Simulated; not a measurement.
All-electron atom: the europium ion Eu3+ in [Kr] 4d10 4f6.5 5s1.5 5p6 (fractional occupations, a model configuration). Method: Dirac Kohn-Sham, PBE, spin-unpolarised, spherical densities, point nucleus; open shells fill j = l - 1/2 first; computed with a radial shooting solver on a logarithmic mesh with Libxc functionals.

Unscreened Slater integrals over Kohn-Sham orbitals (eV). Large and small components are both included. Empty in this configuration: 5d3/2.

integral          value
F0(4f7/2,4f7/2)  28.127
F2(4f7/2,4f7/2)  13.116
F4(4f7/2,4f7/2)  8.1775
F6(4f7/2,4f7/2)  5.8684
F0(4f7/2,4f5/2)  28.299
F2(4f7/2,4f5/2)  13.202
F4(4f7/2,4f5/2)  8.2330
G2(4f7/2,4f5/2)  13.176
G4(4f7/2,4f5/2)  8.2174
G6(4f7/2,4f5/2)  5.8976
F0(4f7/2,5p3/2)  18.319
F2(4f7/2,5p3/2)  6.4931
G2(4f7/2,5p3/2)  3.5375
G4(4f7/2,5p3/2)  2.7074
F0(4f7/2,5p1/2)  19.120
G4(4f7/2,5p1/2)  3.0514
F0(4f7/2,5d3/2)  14.165
F2(4f7/2,5d3/2)  3.8975
G3(4f7/2,5d3/2)  1.6284
G5(4f7/2,5d3/2)  1.2284
F0(4f5/2,4f5/2)  28.473
F2(4f5/2,4f5/2)  13.292
F4(4f5/2,4f5/2)  8.2905
F0(4f5/2,5p3/2)  18.365
F2(4f5/2,5p3/2)  6.4525
G2(4f5/2,5p3/2)  3.4686
G4(4f5/2,5p3/2)  2.6627
F0(4f5/2,5p1/2)  19.172
G2(4f5/2,5p1/2)  3.9607
F0(4f5/2,5d3/2)  14.188
F2(4f5/2,5d3/2)  3.8576
G1(4f5/2,5d3/2)  2.0144
G3(4f5/2,5d3/2)  1.5909
F0(5p3/2,5p3/2)  15.414
F2(5p3/2,5p3/2)  8.3441
F0(5p3/2,5p1/2)  15.814
G2(5p3/2,5p1/2)  8.4796
F0(5p3/2,5d3/2)  12.810
F2(5p3/2,5d3/2)  6.3624
G1(5p3/2,5d3/2)  7.6026
G3(5p3/2,5d3/2)  4.7097
F0(5p1/2,5p1/2)  16.259
F0(5p1/2,5d3/2)  13.011
G1(5p1/2,5d3/2)  7.1852
F0(5d3/2,5d3/2)  11.278
F2(5d3/2,5d3/2)  5.9574

Cost: the run behind this needed 0.21 s (wall time) on one thread (processor not recorded).
